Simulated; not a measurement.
These are frozen-core SC-NEVPT2@CASSCF(6e,6o)/aug-cc-pVTZ // B3LYP-D3(BJ)/def2-TZVPD run with values and carry that method's errors.

Input:
```yaml
crystal:
  periodic: [false, false, false]
  atoms:
    - { symbol: N, position_ang: [3.464377, 0.332219, -0.772809] }
    - { symbol: C, position_ang: [2.468129, -0.198813, -0.491114] }
    - { symbol: Al, position_ang: [0.837266, -1.197437, 0.001689] }
    - { symbol: Si, position_ang: [-1.26225, 0.051618, -0.003664] }
    - { symbol: H, position_ang: [-1.712978, 0.658124, -1.305064] }
    - { symbol: H, position_ang: [-1.396128, 1.205231, 0.953568] }
    - { symbol: H, position_ang: [-2.398422, -0.850946, 0.375249] }
basis:
  gaussian: { orbitals: aug-cc-pVTZ }
correlation:
  method: sc_nevpt2
  active_space: { window: { electrons: 6, orbitals: 6 } }
total_charge: -1
magnetization:
  spin_polarized: false
  initial_magnetization: 2
```

Output:

```
WARN dft: RAYON_NUM_THREADS=2 ignored (pool sized by the plan → 2); use --threads N
Functional definition: HF
1512 factors; integrals over basis functions are off by at most 1.4e-3 eV
mean field evaluation 1: about -17003.4516 eV, gradient 2.1e1 eV
mean field evaluation 2: about -17003.4634 eV, gradient 2.1e1 eV
mean field evaluation 4: about -17006.3934 eV, gradient 4.9e0 eV
mean field evaluation 8: about -17006.5873 eV, gradient 2.2e-1 eV
mean field -17006.58861217 eV, -624.9806040175 hartree, gradient 6.6e-6 eV, S^2 2.000000; 0 other end points of the search recorded, 0 dependent functions left out
reference -17006.58861217 eV, -624.9806040175 hartree; 23, 21 occupied and 238, 240 virtual orbitals, 1512 factors
state -17008.67620335 eV, -625.0573215784 hartree
state -17008.67620335 eV, -625.0573215784 hartree; corrected -17020.70649813 eV, -625.4994267571 hartree
Total energy: -17020.70649813 eV, -625.4994267571 hartree
```
